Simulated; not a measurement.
Reactions of BH6NSeSi (`NB[Se][SiH3]`).

Isolated molecules relaxed with PBE0-D4/def2-TZVP; ΔE leaves out vibrations. CBS: MP2 limit from def2 TZ/QZ plus the TZ coupled-cluster correction, frozen cores. This one scheme is used for every species, atoms too. Functionals use def2-TZVPP. No spin–orbit coupling; open shells (•) take unrestricted orbitals. Spin–orbit coupling would lower the free atoms: a little for B, Si; clearly for Se. For Se outer-core shells are correlated without core-valence functions, so the limit isn't a true one: a few kJ/mol of doubt a bond, and 10 to 20 or more in all where bonds break to atoms. Scalar relativity is left out up to krypton. Each species was taken in one conformer, which may not be the lowest.

| reaction | PBE0-D4 (eV) | ωB97M-V (eV) | PBE-D4 (eV) | CCSD(T)/CBS(def2) (eV) |
| --- | --- | --- | --- | --- |
| `NB[Se][SiH3]` + `O[SiH](F)[SiH3]` → `F[SiH]([SiH3])O[SiH3]` + `NB[SeH]` | -0.35 | -0.46 | -0.30 | -0.44 |
| `NB[Se][SiH3]` → B• + 6 H• + N• + Se• + Si• | 34.26 | 34.41 | 34.68 | 34.36 |
| `NB[Se][SiH3]` + `CCN` → `CCNBN` + `[SiH3][SeH]` | -0.36 | -0.42 | -0.33 | -0.35 |
| `NB[Se][SiH3]` + ethane → `CC[Se][SiH3]` + `BN` | 1.12 | 1.06 | 1.10 | 1.07 |

Largest T1 diagnostic: 0.014, for B•.

Wall-clock times of runs on species here (6 to 14 atoms): PBE-D4/def2-TZVPP single point (10 runs), 0.7 to 3.7 s each; CCSD(T)/def2-TZVPP single point (10 runs), 2.1 s to 4.6 min each. They ran on 2 to 4 threads of Arm Neoverse V1 or Arm Neoverse V2 (where recorded). Some hosts were shared, so the times are rough. The program was a development build.
